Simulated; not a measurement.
Problem. The table gives one normalised radial function P(r) = r R(r) (large component) of Fr86+ in 1s1 (r in bohr). All-electron calculation, Dirac Kohn-Sham, PBE, spin-unpolarised, spherical densities, finite nucleus; Fermi nuclear charge, rms radius 5.6951 fm. Program: a radial shooting solver on a logarithmic mesh with Libxc functionals.

r,P
0.0008982,2.3246
0.001124,2.7124
0.001395,3.1324
0.001745,3.6143
0.002165,4.1189
0.002709,4.6724
0.003389,5.2375
0.004207,5.7654
0.005263,6.2545
0.006531,6.6196
0.008171,6.8259
0.01014,6.7974
0.01269,6.4787
0.01587,5.8418
0.0197,4.9517
0.02465,3.8326
0.03059,2.7043
0.03827,1.6514
0.0475,0.8764
0.05942,0.3703

Which n and l does it have? It may be an empty orbital.

Solution. n = 1, l = 0: the number of nodes gives n - l - 1 = 0, the rise at small r points to l (this Dirac orbital starts outside the nucleus as r^gamma with gamma = sqrt((l + 1)^2 - (Z/c)^2) = 0.77; the j = 1/2 orbital of l + 1 starts with the same power, but with a smaller coefficient, and then steepens), and the extent must fit the shell. The curve is that of 1s1/2. 1s1/2: eigenvalue -115231 eV, 0 radial nodes, <r> = 0.0147 bohr, 90 % of the charge inside 0.0270 bohr.

Run time: the run behind this needed 0.02 s (wall time) on one thread (processor not recorded).
